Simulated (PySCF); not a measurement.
**Substituent effects on chemical shifts**

Parent skeleton `[SiH3:1][O:2][c:3]1[cH:4][cH:5][cH:6][cH:7][cH:8]1`; one hydrogen on atom 5 is replaced by X. Hydrogens on one atom are averaged.

Computational details: GIAO PBE0/pcSseg-1 shieldings, GFN2-xTB structure, in PySCF 2.14.0 with density-fitted response routines (a single conformation, equivalent nuclei averaged, no solvent, non-relativistic Hamiltonian).

References, each an isolated molecule treated in the same way: 29Si and 13C and 1H vs TMS; H2O for 17O.

Parent (X = H): Si1 -44.5, O2 92.6, C3 162.3, C4 122.1, C5 135.1, C6 126.3, C7 135.1, C8 122.1, H(Si1) 5.15 ppm. Effects are Δδ = δ(X) − δ(H), positive for deshielding.

Known members:
```tsv
X	Si1	O2	C3	C4	C5	C6	C7	C8	H(Si1)
CH2SiH3	-0.2	-0.5	+0.3	+2.2	+13.5	-0.7	-0.2	-7.2	-0.02
F	+2.0	+3.4	+1.2	-15.4	+38.4	-12.7	+1.3	-1.0	-0.01
```

Four more derivatives gave (Δδ, ppm):
| compound | Si1 | O2 | C3 | C4 | C5 | C6 | C7 | C8 | H(Si1) |
| --- | --- | --- | --- | --- | --- | --- | --- | --- | --- |
| 1 | +0.3 | +0.4 | +0.7 | +1.7 | +20.7 | -1.3 | +0.4 | -5.7 | +0.00 |
| 2 | +3.3 | +4.2 | +0.3 | +1.8 | -16.8 | +6.0 | +1.3 | +8.2 | +0.03 |
| 3 | +2.9 | +3.0 | +0.6 | -2.7 | +7.3 | +0.5 | -0.1 | +8.6 | +0.04 |
| 4 | +1.4 | +2.4 | +0.9 | -8.5 | +11.1 | -6.9 | +0.3 | +1.7 | +0.02 |

Their substituents are CH2F, CH2NH2, CN, COCH3. Which is which?

Answers

1: X = CH2NH2 (NCc1cccc(O[SiH3])c1); 2: X = CN (N#Cc1cccc(O[SiH3])c1); 3: X = COCH3 (CC(=O)c1cccc(O[SiH3])c1); 4: X = CH2F (FCc1cccc(O[SiH3])c1).

Unscaled 17O shifts of doubly bonded oxygen tend to come out too high, by tens of ppm or more. Experimental scales use liquid or dissolved standards, which lie at an offset from isolated H2O (liquid H2O: subtract about 36 ppm).

Timing: 7 timed runs behind this (PBE0/pcSseg-1 NMR shielding; inputs of 16 to 22 atoms) needed 31 to 58 s of wall time each (median 43 s), on one thread of Arm Neoverse V1 (where recorded). Some hosts were shared with other jobs, which can slow a run.
